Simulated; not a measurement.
Cost and result up the ladder for AlEt2Me (C₅H₁₃Al) (19 atoms). Charge 0, multiplicity 1. Geometry: PBE0-D4/def2-SVP.

```xyz
19

Al   -0.066    0.240   -0.329
C     0.240   -1.677   -0.690
C    -1.051   -2.508   -0.683
H     0.939   -2.080    0.065
H     0.748   -1.797   -1.665
H    -0.864   -3.579   -0.874
H    -1.576   -2.449    0.286
H    -1.765   -2.171   -1.454
C    -0.070    0.904    1.531
C     1.263    1.536    1.956
H    -0.319    0.073    2.216
H    -0.880    1.646    1.653
H     1.242    1.905    2.996
H     2.100    0.820    1.895
H     1.532    2.398    1.322
C    -0.341    1.489   -1.820
H     0.633    1.863   -2.185
H    -0.933    2.375   -1.538
H    -0.830    1.010   -2.684
```

The program on 2 threads of AMD EPYC 7R13 on a shared host and a share (18 GiB) of an NVIDIA H100 80GB HBM3. Times are rough, and most runs start from the orbitals of an earlier one. PBE0-D4/def2-TZVP serves as the yardstick here, not as an exact answer. Differences are given only for rows in sets of like size (and for xTB, whose basis is part of the method), since another set adds its own error. Binding counts from free atoms at the same level (Al doublet, C triplet, H doublet; other spins of the atoms weren't run), without zero-point energy or a counterpoise term.

LC-ωPBE has ω = 0.4 bohr⁻¹. Correlated methods freeze 10 core orbitals. The rows differ in basis, and correlated rows in double-zeta sets carry the largest basis error.

Correlated methods converge slowly with the basis, most of all in double-zeta sets.

```json
{"level": "MP2/def2-TZVP", "functions": "270", "binding energy per atom (eV)": "3.78", "difference from PBE0-D4/def2-TZVP (eV)": "-0.12"}
{"level": "LC-ωPBE/def2-TZVP (with forces)", "functions": "270", "binding energy per atom (eV)": "3.88", "difference from PBE0-D4/def2-TZVP (eV)": "-0.02"}
{"level": "PBE0-D4/def2-TZVP", "functions": "270", "binding energy per atom (eV)": "3.91", "difference from PBE0-D4/def2-TZVP (eV)": "0.00"}
{"level": "BHLYP-D4/def2-TZVP", "functions": "270", "binding energy per atom (eV)": "3.82", "difference from PBE0-D4/def2-TZVP (eV)": "-0.09"}
{"level": "LDA (SPW92)/def2-TZVP", "functions": "270", "binding energy per atom (eV)": "4.36", "difference from PBE0-D4/def2-TZVP (eV)": "0.46"}
{"level": "CCSD(T)/def2-SVP", "functions": "153", "binding energy per atom (eV)": "3.74", "difference from PBE0-D4/def2-TZVP (eV)": "–"}
{"level": "HF/STO-3G", "functions": "47", "binding energy per atom (eV)": "3.96", "difference from PBE0-D4/def2-TZVP (eV)": "–"}
{"level": "PBE-D4/def2-TZVP", "functions": "270", "binding energy per atom (eV)": "3.94", "difference from PBE0-D4/def2-TZVP (eV)": "0.03"}
{"level": "PBE-D4/def2-SVP", "functions": "153", "binding energy per atom (eV)": "3.96", "difference from PBE0-D4/def2-TZVP (eV)": "–"}
{"level": "r2SCAN-D4/def2-TZVP", "functions": "270", "binding energy per atom (eV)": "3.90", "difference from PBE0-D4/def2-TZVP (eV)": "-0.01"}
{"level": "PBE0-D4/def2-SVP", "functions": "153", "binding energy per atom (eV)": "3.94", "difference from PBE0-D4/def2-TZVP (eV)": "–"}
```

(1) Estimate how long each takes.

Results:

(1) HF/STO-3G 4 s; PBE0-D4/def2-SVP 4.1 s; LDA (SPW92)/def2-TZVP 4.4 s; BHLYP-D4/def2-TZVP 5.5 s; PBE-D4/def2-SVP 5.5 s; PBE-D4/def2-TZVP 7 s; LC-ωPBE/def2-TZVP (with forces) 7.5 s; MP2/def2-TZVP 8 s; PBE0-D4/def2-TZVP 8.5 s; CCSD(T)/def2-SVP 8.5 s; r2SCAN-D4/def2-TZVP 10 s. On shared hardware such times vary by a factor of up to 3.
